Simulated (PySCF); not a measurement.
Al2(mu-H)2(Br)4 (Al₂Br₄H₂), SMILES [Br][AlH][Br].[Br][AlH][Br] (of the two monomers; the molecule is their bridged dimer), neutral, multiplicity 1.

The structure is a stationary point at PBE-D3(BJ)/def2-SVP. The isomer is the one that the SMILES or the coordinates give; other isomers of the formula were not compared.

Computed with PySCF with TDA-ωB97X/def2-SVPD.

Vertical excitations. The molecule is in vacuum. State labels are in the subgroup D2h.

```tsv
state	symmetry	energy (eV)	λ (nm)	f	main pairs
S1	B2g	6.40	194	0.000	HOMO−1→LUMO 85 %
S2	B2u	6.48	191	0.031	HOMO→LUMO 81 %
S3	B1g	6.62	187	0.000	HOMO−2→LUMO 75 %
S4	B3g	6.68	186	0.000	HOMO−3→LUMO 72 %, HOMO→LUMO+1 11 %
S5	Au	6.69	185	0.000	HOMO−4→LUMO 76 %
S6	B1u	6.89	180	0.193	HOMO−5→LUMO 75 %
T1	B2g	6.05	205	0	HOMO−1→LUMO 80 %
T2	B2u	6.13	202	0	HOMO→LUMO 77 %
```
Triplets are in the Tamm–Dancoff approximation.
